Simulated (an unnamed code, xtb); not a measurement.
# Relative energy of two structures of CH4BF2In

Structure I is `FB(F)[CH2][InH2]`, a singlet and structure II is a singlet given by its coordinates. Both are isolated molecules in the gas phase, relaxed with r2SCAN-D4/def2-SVP; the shapes shown needn't be the lowest conformers.

I (Å):

```xyz
9

C     0.7144   -0.4976    0.1207
B     0.0996   -0.0506    1.4517
F    -0.9064   -0.7094    2.0306
F     0.4827    1.0651    2.0760
In   -0.4429    0.4560   -1.4923
H     1.7475   -0.1451   -0.0149
H     0.6207   -1.5796   -0.0536
H    -1.8043   -0.4031   -2.1191
H     0.0947    1.9957   -2.0621
```

II (Å):

```csv
atom,x (Å),y (Å),z (Å)
C,-0.4801,0.7603,2.2609
B,0.0921,-0.7206,-2.1412
F,-0.8905,-1.1817,-1.0821
F,0.4300,0.6194,-1.5163
In,-0.8647,0.5554,0.2411
H,-0.5035,-0.5341,-3.1788
H,-1.3843,0.4242,2.8077
H,1.0717,-1.4304,-2.1064
H,-0.3454,1.8417,2.4661
```

Close contacts (Å): C1–In5 2.07, B2–F3 1.52, B2–F4 1.52, F3–In5 2.18, F4–In5 2.18, C1–H7 1.11, C1–H9 1.11, B2–H6 1.21, B2–H8 1.21.

Task: Estimate E(II) − E(I) at the level CCSD(T)/def2-SVP + ΔMP2/def2-TZVPP.

Result: Calculated at CCSD(T)/def2-SVP + ΔMP2/def2-TZVPP: E(II) − E(I) = +57.8 kcal/mol, so structure I lies lower.

Level by level:

| level | geometry | E(II) − E(I) (kcal/mol) | departure from the last row (kcal/mol) | job, with rough time for the two |
| --- | --- | --- | --- | --- |
| r2SCAN-D4/def2-SVP | r2SCAN-D4/def2-SVP | +64.6 | +6.8 | optimisation, 97 s |
| HF/def2-SVP | r2SCAN-D4/def2-SVP | +76.5 | +18.7 | part of the CCSD(T) run |
| MP2/def2-SVP | r2SCAN-D4/def2-SVP | +67.0 | +9.2 | part of the CCSD(T) run |
| CCSD(T)/def2-SVP | r2SCAN-D4/def2-SVP | +61.1 | +3.3 | single point |
| CCSD(T)/def2-SVP + ΔMP2/def2-TZVPP | r2SCAN-D4/def2-SVP | +57.8 |  | single point, 1.8 min |

The levels shown agree on the order. The largest departure from CCSD(T)/def2-SVP + ΔMP2/def2-TZVPP is that of HF/def2-SVP, 18.7 kcal/mol. Levels run at GFN2-xTB geometries aren't shown. The last row adds to CCSD(T) the change of the MP2 difference between the two basis sets, here −3.3 kcal/mol, a large step that makes the value less sure.

With harmonic frequencies from r2SCAN-D4/def2-SVP (ideal gas, rigid rotor, one conformer each, 298.15 K, 1 atm): on the last row, ΔE + ΔZPE = +59.4 kcal/mol. A mode under 50 cm⁻¹ makes harmonic enthalpies and free energies unreliable, so none is given.

The correlated steps freeze 8 core orbitals; the filled d shell of In is correlated, in a basis made for valence electrons. Atoms past krypton carry core potentials in the def2 sets and no spin–orbit term is included. Run with the unnamed code; the last row on 2 threads of Intel(R) Xeon(R) Processor @ 2.50GHz (Skylake/Cascade Lake) on a shared host.

Hardware: 2 threads of Intel Xeon at 2.5 GHz (Skylake/Cascade Lake). The machines were shared, so the times are rough. The unnamed code was a development build.
